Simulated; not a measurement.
Start from `F[SiH](F)S[SiH3]` and change one atom or group to get `C=C[SiH](F)F`.

PBE0-D4/def2-TZVP geometries, multiplicity 1. Each molecule was computed in one conformer, which needn't be the lowest.

```
                                        property  `F[SiH](F)S[SiH3]`
             HOMO–LUMO gap (PBE/def2-TZVPP) / eV                5.68
           HOMO energy (ωB97M-V/def2-TZVPP) / eV              -10.27
           LUMO energy (ωB97M-V/def2-TZVPP) / eV                1.48
              HOMO energy (PBE0/def2-TZVPP) / eV               -8.10
size of the dipole moment (B3LYP/def2-TZVPP) / D                0.91
            HOMO–LUMO gap (PBE0/def2-TZVPP) / eV                7.80
```

(1) What does the change do to each property? (An estimate is asked.)

Answers

(1) The calculation gave: 
```
                                        property  `C=C[SiH](F)F`  shift
             HOMO–LUMO gap (PBE/def2-TZVPP) / eV            5.42  -0.26
           HOMO energy (ωB97M-V/def2-TZVPP) / eV          -10.87  -0.60
           LUMO energy (ωB97M-V/def2-TZVPP) / eV            1.08  -0.40
              HOMO energy (PBE0/def2-TZVPP) / eV           -8.61  -0.51
size of the dipole moment (B3LYP/def2-TZVPP) / D            2.17   1.26
            HOMO–LUMO gap (PBE0/def2-TZVPP) / eV            7.57  -0.23
```

With PBE0 the HOMO falls by 0.51 eV and the LUMO falls by 0.74 eV, so the gap narrows by about 0.23 eV. PBE moves the HOMO by -0.59 eV and ωB97M-V by -0.60 eV. Dipoles are sizes alone; their direction can turn.

B3LYP here is the variant with VWN-RPA as its local correlation; programs differ in this.

Positive LUMOs are unbound, so they and the gaps depend on the basis.

Wall times of runs on species here (9 atoms): PBE0-D4/def2-TZVPP single point (2 runs), 1.2 to 4.4 s each on 2 to 4 threads; wB97M-V/def2-TZVPP single point (2 runs), 3.8 to 19 s each on 2 to 4 threads; B97M-V/def2-TZVPP single point, 14 s on 2 threads; PBE0-D4/def2-TZVP relaxation (2 runs), 17 to 66 s each on 2 to 4 threads; PBE0-D4/def2-TZVP vibrational analysis, 3.5 min on 2 threads. The processor was AMD EPYC 9R45 (where recorded). Some hosts were shared, so the times are rough. The program was a development build.
